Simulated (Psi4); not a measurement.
Psi4 was given this input:
```
memory 2 GB

molecule {
0 1
  C    -0.00315599    0.15499744    0.00211695
  O     0.17039265    1.34242476    0.01690963
  O    -1.22753391   -0.39207402    0.00355055
  H    -1.90744240    0.29943580    0.01779441
  C     1.07040744   -0.89412184   -0.01979608
  H     2.04770176   -0.42261924   -0.02046975
  H     0.96302272   -1.53432562    0.85236222
  H     0.95033928   -1.51055050   -0.90729357
}

set basis 6-31g

energy('dlpno-mp2')
print_variables()
```

**Question.** Give the number of basis functions at the level Psi4 with DLPNO-MP2/6-31G.

**Answer.** 44

**Question.** What is the computed nuclear repulsion energy (DLPNO-MP2/6-31G)?

**Answer.** 121.6529 Eh

**Question.** Estimate the total energy that DLPNO-MP2/6-31G returns for this input.

**Answer.** -228.1280 Eh
